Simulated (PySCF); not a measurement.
CH₁₀O₂PSi₃ (doublet state).
Z-matrix (Å and degrees, GFN2-xTB geometry), rows numbered from 1:
```
Si
O   1  1.6260
Si  2  1.6119  1  166.80
C   3  1.9058  2  107.08  1  -173.12
O   4  1.4008  3  113.63  2   -75.30
Si  5  1.6180  4  128.13  3    38.66
P   6  2.2362  5  101.07  4   177.97
H   1  1.4617  2  105.49  3   124.51
H   1  1.4600  2  105.70  3  -115.32
H   1  1.4622  2  107.43  3     5.21
H   3  1.4591  2  107.87  1    67.88
H   3  1.4625  2  108.53  1   -56.38
H   4  1.0928  3  110.57  2   164.86
H   4  1.0961  3  110.09  2    46.69
H   6  1.4829  5  110.31  4    62.01
H   7  1.3837  6   96.53  5    90.40
H   7  1.3825  6   92.91  5  -176.86
```

The hyperfine couplings belong to this conformer and change with its torsions.

The species is `[SiH3]O[SiH2]CO[SiH]P` [radical].

Computed, not measured: UKS B3LYP, pcH-1 on C H O P Si, non-relativistic, mean-field spin-orbit, GIAO in PySCF 2.14.0. Isolated species at its GFN2-xTB geometry (one conformer only). Couplings are sensitive to structure, and on GFN2-xTB geometries they can be far from those on DFT ones, by a factor of two or more for some ions and for spin on atoms past the first row. Stability of the SCF solution: not tested.

Task: Where do the isotropic ENDOR lines of H15, H16/H17, H11/H12, H13/H14 and P7 fall at 1218.3 mT, to first order?

Result: ν± = |νn ± a/2|, one line for each electron-spin manifold; νn = |g_N| × 7.62259 MHz/T × B.

```csv
nuclei,isotope,g_N,νn (MHz),a_iso (MHz),lower line (MHz),upper line (MHz)
H15,1H,5.5857,51.87,115.10,5.68,109.42
H16/H17,1H,5.5857,51.87,13.07,45.33,58.41
H11/H12,1H,5.5857,51.87,4.45,49.65,54.10
H13/H14,1H,5.5857,51.87,4.44,49.65,54.09
P7,31P,2.2632,21.02,-19.95,11.04,30.99
```

Task: Which pairs are centred on the nuclear Larmor frequency, and which on half the coupling?

Result: Centred on νn, since |a| < 2νn: H16/H17, H11/H12, H13/H14 and P7. Centred on |a|/2 and split by 2νn: H15.

Task: At what field would the lower line of H15 fall to zero frequency?

Result: Where νn = |a|/2, that is B = 57.55 MHz/(5.5857 × 7.62259 MHz/T) = 1350 mT, as far as first order holds there.

Means are taken over nuclei equivalent by connectivity, which assumes that they swap fast. The 1H value of +13.1 MHz is a mean of couplings from -2.4 to 28.6 MHz in this one geometry, not an average over conformers. The 1H value of +4.5 MHz is a mean of couplings from -1.8 to 10.7 MHz in this one geometry, not an average over conformers.

On one thread, Arm Neoverse V2 (aarch64) (shared host), this took 2.0 min of wall time (grids of density and orbitals included) and 1.2 GiB of memory at its peak.
